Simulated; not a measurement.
Problem. Charge is removed step by step from the 2p down level of the rhenium ion Re60+, starting from [He] 2s2 2p(up 3, down 3) 3s2 3p3. Code: a radial shooting solver on a logarithmic mesh with Libxc functionals. Model: scalar-relativistic Kohn-Sham, PBE, spin-polarised, spherical densities, finite nucleus; open shells are filled with parallel spins first (spin-orbit coupling, left out, can overturn this in heavy ions); Fermi nuclear charge, rms radius 5.3698 fm. At the starting occupation the eigenvalue is -15479.5 eV. Estimate the energy to remove one whole electron from this level, the eigenvalue at the end, and how far E(n) bends from a straight line.

Solution. Delta-SCF 15629.9 eV; final eigenvalue -15806.4 eV; the deviation from the straight line is -40.907 eV at 0.5 electron removed, the largest on the grid computed. Slater's transition state (half an electron removed) gives 15643.1 eV. Integrating minus the eigenvalue over the occupation (Janak's theorem) gives 15643.1 eV. In this scalar-relativistic scheme the density is built from large components alone, so the theorem holds only approximately. The mean slope of the eigenvalue, de/dn, is 327 eV per electron.

Cost: 5 timed runs behind this took 0.11 to 0.16 s of wall time each (median 0.12 s), on one thread (processor not recorded).
